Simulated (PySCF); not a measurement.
Molecule: SMILES Cn1ccc(Cl)n1, C₄H₅ClN₂.

Bonds (- single, = double, # triple, : aromatic): C1-N2, N2:C3, C3:C4, C4:C5, C5-Cl6, C5:N7, N7:N2. C1 carries H8, H9, H10; C3 carries H11; C4 carries H12.

Frames of a GFN2-xTB Langevin trajectory at 200 K; GIAO PBE0/pcSseg-1 shieldings in PySCF 2.14, gas phase, non-relativistic; equivalent atoms averaged within each frame.

Referencing at the same level of theory: 13C (186.93 ppm) and 1H (31.72 ppm) vs TMS; 15N (267.73 ppm) vs NH3; HCl for 35Cl (949.78 ppm). The references are static minima.

Question: How do the shifts (ppm) fluctuate along the trajectory?

Answer: 
```
         time (fs)     C5     C3     C4    C1     N7     N2  Cl6   H11   H12  H8/H9/H10
optimised geometry  149.7  134.1  111.9  40.1  341.8  221.4  169  7.16  6.21       3.89
               250  153.4  138.7  110.6  38.6  364.4  235.2  196  7.37  6.54       3.69
               425  151.9  133.8  116.2  37.1  358.9  217.9  175  7.06  6.37       3.87
               625  152.0  130.5  117.1  38.4  349.4  217.9  157  6.81  6.39       4.06
               800  150.0  133.1  118.3  43.5  339.0  222.0  159  7.52  6.81       4.12
              1000  148.9  141.7  114.3  37.6  329.2  223.5  189  7.64  6.13       3.70
    mean of frames  151.3  135.6  115.3  39.0  348.2  223.3  175  7.28  6.45       3.89
standard deviation    1.8    4.5    3.0   2.6   14.3    7.1   17  0.34  0.25       0.20
```

5 frames give an uncertainty of the mean of about the standard deviation over 2.2 at best, since frames this close in time may not be independent; classical motion lacks zero-point vibration, and the reference would need the same averaging.

Time and hardware: 6 timed runs behind this (PBE0/pcSseg-1 NMR shielding; inputs of 12 atoms) took 17 to 41 s of wall time each (median 38 s), on one thread of Arm Neoverse V2 or Intel Xeon at 2.5 GHz. The hosts were shared with other jobs, which can slow a run.
